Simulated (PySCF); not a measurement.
**Shifts of the heteroatoms**

Mapped SMILES: `[CH3:1][C:2](=[O:3])[c:4]1[n:5][n:6]([CH3:7])[n:8][c:9]1[Br:10]` (H(Xn): hydrogen on atom n).

- PBE0/pcSseg-1 with gauge-including orbitals
- geometry from PBE0-D3(BJ)/def2-SVP
- code: PySCF 2.14
- one conformer, non-relativistic, equivalent nuclei averaged, gas phase

Problem. Where does $^{15}$N resonate?

Solution. 
```tsv
atoms	environment	σ (ppm)	δ (ppm)
N5	pyridine-type nitrogen of an azole	-108.7	-50.9
N8	pyridine-type nitrogen of an azole	-99.3	-59.5
N6	pyrrole-type ring nitrogen	-2.9	-147.8
```

Shieldings were converted by a linear fit to measured shifts: $^{15}$N (scatter 7.2 ppm rms vs CH3NO2, solution or neat liquid). A few per cent of atoms miss by over 2 rms, more outside the fitted compound classes.

On a 400 MHz spectrometer $^{15}$N resonates near 40.5 MHz, so 1 ppm is 40.5 Hz.

Problem. What are the $^{17}$O shifts?

Solution. 
| atoms | environment | σ (ppm) | δ (ppm) |
| --- | --- | --- | --- |
| O3 | ketone oxygen | -330.1 | 558.5 |

Shieldings were converted by a linear fit to measured shifts: $^{17}$O: δ = 264.06 − 0.892σ (rms 13.4 ppm, 147 shifts, 14.2 ppm with the 1 outlier that the fit left out vs liquid water, solution or neat liquid). A few per cent of atoms miss by over 2 rms, more outside the fitted compound classes.

On a 300 MHz spectrometer $^{17}$O resonates near 40.7 MHz, so 1 ppm is 40.7 Hz.

Relativistic effects, spin–orbit coupling among them, are left out; they matter for Br and for the light atoms bonded to it.

Cost: the PBE0/pcSseg-1 NMR shielding run behind this (16 atoms in its input) needed 45 s of wall time on one thread (processor not recorded).
